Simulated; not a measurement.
Isolated molecules relaxed with PBE0-D4/def2-TZVP; ΔE leaves out vibrations. CCSD(T)/CBS is the MP2 limit (def2-TZVPP, def2-QZVPP) plus CCSD(T) − MP2 in def2-TZVPP, frozen cores. This one scheme is used for every species. Functionals use def2-TZVPP. HSE06 is defined as in plane-wave codes. One conformer a species, not always the lowest.

Reaction (formal exchange of groups at a B–B bond): `CBBO` + `[CH3][AlH2]` → `CB[CH2][AlH2]` + `BO`

| level | ΔE (kcal/mol) | difference from CCSD(T)/CBS |
| --- | --- | --- |
| LDA (SPW92) | -16.6 | 0.3 |
| revPBE-D4 | -15.7 | 1.2 |
| HSE06-D4 | -16.0 | 0.9 |
| CAM-B3LYP-D4 | -16.0 | 0.9 |
| revPBE | -14.0 | 2.9 |
| r2SCANh | -16.3 | 0.6 |
| RPA@PBE/def2-TZVPP | -17.3 | -0.4 |
| HF/def2-SVP | -15.4 | 1.5 |
| MP2/def2-TZVPP | -18.8 | -1.9 |
| HF/CBS(def2) | -15.1 | 1.8 |
| CCSD(T)/CBS | -16.9 | 0 |

Largest T1 diagnostic among the species: 0.014.

In def2-TZVPP, CCSD(T) changes the Hartree–Fock value by −2.0 kcal/mol (the triples alone add −0.6 kcal/mol) and MP2 changes it by −3.7 kcal/mol. Leaving LDA and LC-ωPBE aside and taking each functional with its dispersion term where it has one, the values, not all of them listed here, spread over 2.2 kcal/mol, from PBE-QIDH to B97M-V. LDA lies −1.8 kcal/mol from PBE without D4.

CCSD(T)/CBS has its own doubt, a few kJ/mol and more with outer-core shells, so smaller differences from it don't rank the levels.

Wall-clock times of runs on species here (5 to 12 atoms): HSE06-D4/def2-TZVPP single point (2 runs), 0.86 to 1.6 s each; PBE-D4/def2-TZVPP single point (4 runs), 0.75 to 3 s each; PBE0-D4/def2-TZVP relaxation (4 runs), 3.9 to 56 s each; CCSD(T)/def2-QZVPP single point (2 runs), 37 s to 6.2 min each. They ran on 2 threads of AMD EPYC 7B13 or Arm Neoverse V2 (where recorded). Some hosts were shared, so the times are rough. The program was a development build.
